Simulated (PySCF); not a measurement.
PySCF input for Se(H)(SH) (H2SSe), SMILES S[SeH], HF/def2-TZVPD. The structure is a stationary point at PBE0-D3(BJ)/def2-TZVP.

```python
import numpy as np
from pyscf import gto, scf, dft, lo
from pyscf.data import radii
from pyscf.prop.polarizability import rks as pol

mol = gto.M(
    atom='''
    Se    0.19579344   -0.56449239    0.39618847
    H    -0.29537184   -1.56596105   -0.56796562
    S    -0.30111837    1.20967510   -0.78703556
    H    -1.54371107    1.40390068   -0.30987338
    ''',
    basis='def2-TZVPD',
    charge=0,
    spin=0,
    max_memory=1600,
    verbose=4,
)
mf = scf.RHF(mol).density_fit(auxbasis='def2-universal-jkfit')
mf.conv_tol = 1e-10
mf.max_cycle = 100
mf.kernel()
mf.analyze()

# [left out here: the lines that compute and print the populations, bond orders and multipoles]
```

Log of the run:

```
PySCF version 2.14.0

[INPUT] verbose = 4
[INPUT] num. atoms = 4
[INPUT] num. electrons = 52
[INPUT] charge = 0
[INPUT] spin (= nelec alpha-beta = 2S) = 0
[INPUT] symmetry False subgroup None
[INPUT] Mole.unit = angstrom
[INPUT] Symbol           X                Y                Z      unit          X                Y                Z       unit  Magmom
[INPUT]  1 Se     0.195793440000  -0.564492390000   0.396188470000 AA    0.369995978586  -1.066736016501   0.748687702010 Bohr   0.0
[INPUT]  2 H     -0.295371840000  -1.565961050000  -0.567965620000 AA   -0.558171882509  -2.959237506236  -1.073299469969 Bohr   0.0
[INPUT]  3 S     -0.301118370000   1.209675100000  -0.787035560000 AA   -0.569031250375   2.285954638706  -1.487281658694 Bohr   0.0
[INPUT]  4 H     -1.543711070000   1.403900680000  -0.309873380000 AA   -2.917191137759   2.652987791291  -0.585575821493 Bohr   0.0

nuclear repulsion = 159.785631124719
number of shells = 45
number of NR pGTOs = 206
number of NR cGTOs = 121
basis = def2-TZVPD
ecp = {}


[settings echo left out]
init E= -2797.65085683505
  HOMO = -0.26632783101234  LUMO = -0.0286496612860425  gap/eV = 6.46755
cycle= 1 E= -2798.5278392523  delta_E= -0.877  |g|= 0.274  |ddm|=  1.6
  HOMO = -0.374758042083936  LUMO = 0.0305010315338592  gap/eV = 11.02766
cycle= 2 E= -2798.55201107563  delta_E= -0.0242  |g|= 0.111  |ddm|= 0.258
  HOMO = -0.359894826336429  LUMO = 0.0358943074403619  gap/eV = 10.76997
cycle= 3 E= -2798.55470070701  delta_E= -0.00269  |g|= 0.0306  |ddm|= 0.0897
  HOMO = -0.362118511834748  LUMO = 0.0367514817282633  gap/eV = 10.85381
cycle= 4 E= -2798.55519157397  delta_E= -0.000491  |g|= 0.00945  |ddm|= 0.0367
  HOMO = -0.362088025549788  LUMO = 0.0368420598963546  gap/eV = 10.85544
cycle= 5 E= -2798.55523937596  delta_E= -4.78e-05  |g|= 0.00276  |ddm|= 0.0116
  HOMO = -0.362347050365159  LUMO = 0.036835328669337  gap/eV = 10.86231
cycle= 6 E= -2798.55524438277  delta_E= -5.01e-06  |g|= 0.000616  |ddm|= 0.00446
  HOMO = -0.362380863616945  LUMO = 0.0368247763779159  gap/eV = 10.86294
cycle= 7 E= -2798.55524471634  delta_E= -3.34e-07  |g|= 0.000184  |ddm|= 0.00117
  HOMO = -0.362382470554039  LUMO = 0.036824188563287  gap/eV = 10.86297
cycle= 8 E= -2798.55524475386  delta_E= -3.75e-08  |g|= 6.49e-05  |ddm|= 0.000415
  HOMO = -0.362379933728597  LUMO = 0.0368237322655141  gap/eV = 10.86289
cycle= 9 E= -2798.55524475843  delta_E= -4.57e-09  |g|= 2.82e-05  |ddm|= 0.000134
  HOMO = -0.362378045153775  LUMO = 0.0368241694367981  gap/eV = 10.86285
cycle= 10 E= -2798.55524475966  delta_E= -1.23e-09  |g|= 9.63e-06  |ddm|= 8.63e-05
  HOMO = -0.3623779219356  LUMO = 0.0368241555171203  gap/eV = 10.86284
cycle= 11 E= -2798.55524475981  delta_E= -1.5e-10  |g|= 2.52e-06  |ddm|= 3.64e-05
  HOMO = -0.362377796883504  LUMO = 0.0368241547895742  gap/eV = 10.86284
cycle= 12 E= -2798.5552447598  delta_E= 7.73e-12  |g|= 7.86e-07  |ddm|= 8.07e-06
  HOMO = -0.362377923760331  LUMO = 0.036824145834693  gap/eV = 10.86284
Extra cycle  E= -2798.55524475982  delta_E= -2.09e-11  |g|= 4.24e-07  |ddm|= 1.42e-06
converged SCF energy = -2798.55524475982
**** SCF Summaries ****
Total Energy =                       -2798.555244759821562
Nuclear Repulsion Energy =             159.785631124718691
One-electron Energy =                -4213.388509083368263
Two-electron Energy =                 1255.047633198827953
Two-electron Coulomb Energy =         1366.322235619508319
DFT Exchange-Correlation Energy =     -111.274602420680367
HOMO-LUMO gap [eV] =                    10.862841615733098
**** MO energy ****
MO #1   energy= -460.861958888118  occ= 2
MO #2   energy= -91.9839219330621  occ= 2
MO #3   energy= -60.6648795391432  occ= 2
MO #4   energy= -54.2660124788035  occ= 2
MO #5   energy= -54.2651977362016  occ= 2
MO #6   energy= -54.2642621350861  occ= 2
MO #7   energy= -8.98698867455888  occ= 2
MO #8   energy= -8.9294273663954   occ= 2
MO #9   energy= -6.6680575394004   occ= 2
MO #10  energy= -6.66724715046315  occ= 2
MO #11  energy= -6.66634835543971  occ= 2
MO #12  energy= -6.66437750683007  occ= 2
MO #13  energy= -6.66092421703184  occ= 2
MO #14  energy= -6.65590021115249  occ= 2
MO #15  energy= -2.65492403611307  occ= 2
MO #16  energy= -2.65354952842992  occ= 2
MO #17  energy= -2.64656602282694  occ= 2
MO #18  energy= -2.64221648544585  occ= 2
MO #19  energy= -2.64157268494345  occ= 2
MO #20  energy= -1.02351638049918  occ= 2
MO #21  energy= -0.863019855753144 occ= 2
MO #22  energy= -0.577387887874135 occ= 2
MO #23  energy= -0.532268055243737 occ= 2
MO #24  energy= -0.460301943947094 occ= 2
MO #25  energy= -0.383419260439126 occ= 2
MO #26  energy= -0.362377923760331 occ= 2
MO #27  energy= 0.036824145834693  occ= 0
MO #28  energy= 0.0624612421321021 occ= 0
MO #29  energy= 0.0690447577587771 occ= 0
MO #30  energy= 0.0727398059673057 occ= 0
MO #31  energy= 0.083210912306835  occ= 0
MO #32  energy= 0.0915279023215556 occ= 0
MO #33  energy= 0.0960256703126111 occ= 0
MO #34  energy= 0.0994225776834794 occ= 0
MO #35  energy= 0.121955312662784  occ= 0
MO #36  energy= 0.166877917179061  occ= 0
MO #37  energy= 0.190987062293336  occ= 0
MO #38  energy= 0.206948914042371  occ= 0
MO #39  energy= 0.216008279148238  occ= 0
MO #40  energy= 0.225449728069957  occ= 0
MO #41  energy= 0.241214550958249  occ= 0
MO #42  energy= 0.258246986244705  occ= 0
MO #43  energy= 0.265397116486809  occ= 0
MO #44  energy= 0.274153353560776  occ= 0
MO #45  energy= 0.295655627330404  occ= 0
MO #46  energy= 0.29811159749038   occ= 0
MO #47  energy= 0.324718088259464  occ= 0
MO #48  energy= 0.328923306150006  occ= 0
MO #49  energy= 0.329625354408913  occ= 0
MO #50  energy= 0.341198238975732  occ= 0
MO #51  energy= 0.357602161177336  occ= 0
MO #52  energy= 0.389717967625641  occ= 0
MO #53  energy= 0.397023629695378  occ= 0
MO #54  energy= 0.468905049048846  occ= 0
MO #55  energy= 0.484206843179569  occ= 0
MO #56  energy= 0.507899848828781  occ= 0
MO #57  energy= 0.510355138416228  occ= 0
MO #58  energy= 0.5237641139851    occ= 0
MO #59  energy= 0.541079003316509  occ= 0
MO #60  energy= 0.572416117090857  occ= 0
MO #61  energy= 0.589482272329069  occ= 0
MO #62  energy= 0.623356869384398  occ= 0
MO #63  energy= 0.645874741396099  occ= 0
MO #64  energy= 0.668124073485735  occ= 0
MO #65  energy= 0.698529658923047  occ= 0
MO #66  energy= 0.731953908563899  occ= 0
MO #67  energy= 0.760610073874168  occ= 0
MO #68  energy= 0.777868695585145  occ= 0
MO #69  energy= 0.823575368588184  occ= 0
MO #70  energy= 0.876438584079214  occ= 0
MO #71  energy= 0.94145770585266   occ= 0
MO #72  energy= 1.11422027068647   occ= 0
MO #73  energy= 1.26580969062182   occ= 0
MO #74  energy= 1.42856123880232   occ= 0
MO #75  energy= 1.46003353441678   occ= 0
MO #76  energy= 1.46899214258302   occ= 0
MO #77  energy= 1.49030431950264   occ= 0
MO #78  energy= 1.50833159325324   occ= 0
MO #79  energy= 1.52606256935859   occ= 0
MO #80  energy= 1.53949418902529   occ= 0
MO #81  energy= 1.55312812241444   occ= 0
MO #82  energy= 1.64618162561511   occ= 0
MO #83  energy= 1.66488547277848   occ= 0
MO #84  energy= 1.69811470802129   occ= 0
MO #85  energy= 1.71894655985831   occ= 0
MO #86  energy= 1.75951462099603   occ= 0
MO #87  energy= 1.77845422179813   occ= 0
MO #88  energy= 1.79476267120604   occ= 0
MO #89  energy= 1.88819700028818   occ= 0
MO #90  energy= 1.90202762435709   occ= 0
MO #91  energy= 1.90520050975491   occ= 0
MO #92  energy= 1.92175782711322   occ= 0
MO #93  energy= 1.92638178852272   occ= 0
MO #94  energy= 1.95120103390655   occ= 0
MO #95  energy= 2.00187935910897   occ= 0
MO #96  energy= 2.0736875380468    occ= 0
MO #97  energy= 2.18734127488366   occ= 0
MO #98  energy= 2.19881993854738   occ= 0
MO #99  energy= 2.21515664895973   occ= 0
MO #100 energy= 2.22826729860709   occ= 0
MO #101 energy= 2.2748358981987    occ= 0
MO #102 energy= 2.29014095301708   occ= 0
MO #103 energy= 2.4131327481444    occ= 0
MO #104 energy= 2.47217529188171   occ= 0
MO #105 energy= 2.48825134539504   occ= 0
MO #106 energy= 2.58185806801573   occ= 0
MO #107 energy= 2.87119242133959   occ= 0
MO #108 energy= 3.0161592136987    occ= 0
MO #109 energy= 3.16435434749557   occ= 0
MO #110 energy= 3.1890302029679    occ= 0
MO #111 energy= 3.30202393556167   occ= 0
MO #112 energy= 3.96705899016183   occ= 0
MO #113 energy= 4.00206730926564   occ= 0
MO #114 energy= 4.02469297385269   occ= 0
MO #115 energy= 4.0596478281988    occ= 0
MO #116 energy= 4.39697680443334   occ= 0
MO #117 energy= 7.41444593175109   occ= 0
MO #118 energy= 9.62357356791619   occ= 0
MO #119 energy= 9.71436372528633   occ= 0
MO #120 energy= 9.94863991841522   occ= 0
MO #121 energy= 19.8677199075457   occ= 0
 ** Mulliken pop on meta-lowdin orthogonal AOs  **
 ** Mulliken pop  **
pop of  0 Se 1s           1.99997
pop of  0 Se 2s           1.99973
pop of  0 Se 3s           1.99908
pop of  0 Se 4s           1.75853
pop of  0 Se 5s           0.00392
pop of  0 Se 6s           0.00193
pop of  0 Se 7s           0.00050
pop of  0 Se 2px          1.99999
pop of  0 Se 2py          1.99999
pop of  0 Se 2pz          1.99999
pop of  0 Se 3px          1.99994
pop of  0 Se 3py          1.99989
pop of  0 Se 3pz          1.99992
pop of  0 Se 4px          1.84498
pop of  0 Se 4py          0.89077
pop of  0 Se 4pz          1.41084
pop of  0 Se 5px          0.00296
pop of  0 Se 5py          0.01117
pop of  0 Se 5pz          0.00373
pop of  0 Se 6px          0.00077
pop of  0 Se 6py          0.00028
pop of  0 Se 6pz          0.00043
pop of  0 Se 7px          0.00013
pop of  0 Se 7py          0.00076
pop of  0 Se 7pz          0.00032
pop of  0 Se 3dxy         1.99996
pop of  0 Se 3dyz         1.99993
pop of  0 Se 3dz^2        1.99996
pop of  0 Se 3dxz         1.99996
pop of  0 Se 3dx2-y2      1.99995
pop of  0 Se 4dxy         0.00375
pop of  0 Se 4dyz         0.01297
pop of  0 Se 4dz^2        0.00350
pop of  0 Se 4dxz         0.00554
pop of  0 Se 4dx2-y2      0.00658
pop of  0 Se 5dxy         0.00038
pop of  0 Se 5dyz         0.00059
pop of  0 Se 5dz^2        0.00010
pop of  0 Se 5dxz         0.00032
pop of  0 Se 5dx2-y2      0.00018
pop of  0 Se 6dxy         0.00035
pop of  0 Se 6dyz         0.00013
pop of  0 Se 6dz^2        0.00012
pop of  0 Se 6dxz         0.00012
pop of  0 Se 6dx2-y2      0.00010
pop of  0 Se 7dxy         0.00028
pop of  0 Se 7dyz         0.00011
pop of  0 Se 7dz^2        0.00008
pop of  0 Se 7dxz         0.00008
pop of  0 Se 7dx2-y2      0.00005
pop of  0 Se 4f-3         0.00042
pop of  0 Se 4f-2         0.00031
pop of  0 Se 4f-1         0.00026
pop of  0 Se 4f+0         0.00038
pop of  0 Se 4f+1         0.00026
pop of  0 Se 4f+2         0.00114
pop of  0 Se 4f+3         0.00070
pop of  1 H 1s            0.95102
pop of  1 H 2s            0.00698
pop of  1 H 3s            0.00071
pop of  1 H 2px           0.00147
pop of  1 H 2py           0.00263
pop of  1 H 2pz           0.00216
pop of  1 H 3px           0.00039
pop of  1 H 3py           0.00110
pop of  1 H 3pz           0.00085
pop of  2 S 1s            2.00000
pop of  2 S 2s            1.99995
pop of  2 S 3s            1.73836
pop of  2 S 4s            0.00405
pop of  2 S 5s            0.00092
pop of  2 S 6s            0.00018
pop of  2 S 2px           1.99998
pop of  2 S 2py           1.99997
pop of  2 S 2pz           1.99999
pop of  2 S 3px           1.26002
pop of  2 S 3py           1.39744
pop of  2 S 3pz           1.67443
pop of  2 S 4px           0.00795
pop of  2 S 4py           0.00459
pop of  2 S 4pz           0.00237
pop of  2 S 5px           0.00027
pop of  2 S 5py           0.00033
pop of  2 S 5pz           0.00064
pop of  2 S 6px           0.00014
pop of  2 S 6py           0.00053
pop of  2 S 6pz           0.00027
pop of  2 S 7px           0.00003
pop of  2 S 7py           0.00018
pop of  2 S 7pz           0.00009
pop of  2 S 3dxy          0.00529
pop of  2 S 3dyz          0.01154
pop of  2 S 3dz^2         0.00471
pop of  2 S 3dxz          0.00778
pop of  2 S 3dx2-y2       0.01358
pop of  2 S 4dxy          0.00014
pop of  2 S 4dyz          0.00024
pop of  2 S 4dz^2         0.00042
pop of  2 S 4dxz          0.00036
pop of  2 S 4dx2-y2       0.00060
pop of  2 S 5dxy          0.00011
pop of  2 S 5dyz          0.00016
pop of  2 S 5dz^2         0.00030
pop of  2 S 5dxz          0.00019
pop of  2 S 5dx2-y2       0.00016
pop of  2 S 4f-3          0.00031
pop of  2 S 4f-2          0.00045
pop of  2 S 4f-1          0.00041
pop of  2 S 4f+0          0.00057
pop of  2 S 4f+1          0.00006
pop of  2 S 4f+2          0.00035
pop of  2 S 4f+3          0.00058
pop of  3 H 1s            0.90247
pop of  3 H 2s            0.00914
pop of  3 H 3s            0.00110
pop of  3 H 2px           0.00449
pop of  3 H 2py           0.00124
pop of  3 H 2pz           0.00140
pop of  3 H 3px           0.00115
pop of  3 H 3py           0.00084
pop of  3 H 3pz           0.00076
 [note: PySCF takes these on meta-Lowdin orbitals]
 ** Mulliken atomic charges  **
charge of    0Se =      0.03093
charge of    1H =      0.03268
charge of    2S =     -0.14103
charge of    3H =      0.07741
Dipole moment(X, Y, Z, Debye): -0.97303, -0.53159,  0.00360
Mulliken charges [-0.0688  0.1777 -0.3571  0.2481] spin [0. 0. 0. 0.]
lowdin charges [ 0.3158 -0.2198  0.1296 -0.2256] spin [0. 0. 0. 0.]
meta_lowdin charges [ 0.0309  0.0327 -0.141   0.0774] spin [0. 0. 0. 0.]
IAO charges [ 0.0398  0.0226 -0.1379  0.0754] spin [0. 0. 0. 0.]
bond order Se1-H2: Mayer 0.910, Wiberg (Lowdin) 1.407
bond order Se1-S3: Mayer 0.985, Wiberg (Lowdin) 2.195
bond order H2-S3: Mayer 0.001, Wiberg (Lowdin) 0.222
bond order Se1-H4: Mayer -0.006, Wiberg (Lowdin) 0.227
bond order S3-H4: Mayer 0.875, Wiberg (Lowdin) 1.441
dipole / D [-0.973  -0.5316  0.0036] traceless quadrupole (Buckingham) / D A [[ 0.2995 -2.1781  0.8519]
 [-2.1781  2.2257  0.846 ]
 [ 0.8519  0.846  -2.5252]]
ESP charges [-0.0985  0.1186 -0.1796  0.1595]
Isotropic polarizability 50.1962801076
Polarizability anisotropy 13.7172079134
```

Self-consistency was reached. The polarizabilities are in bohr³. The anisotropy printed in the log uses only the diagonal of the tensor in the input axes. It leaves out the off-diagonal elements (xy −4.78, xz 2.64, yz −8.15 bohr³), so it depends on the orientation and is well below the molecule's true anisotropy. The isotropic value is not affected.
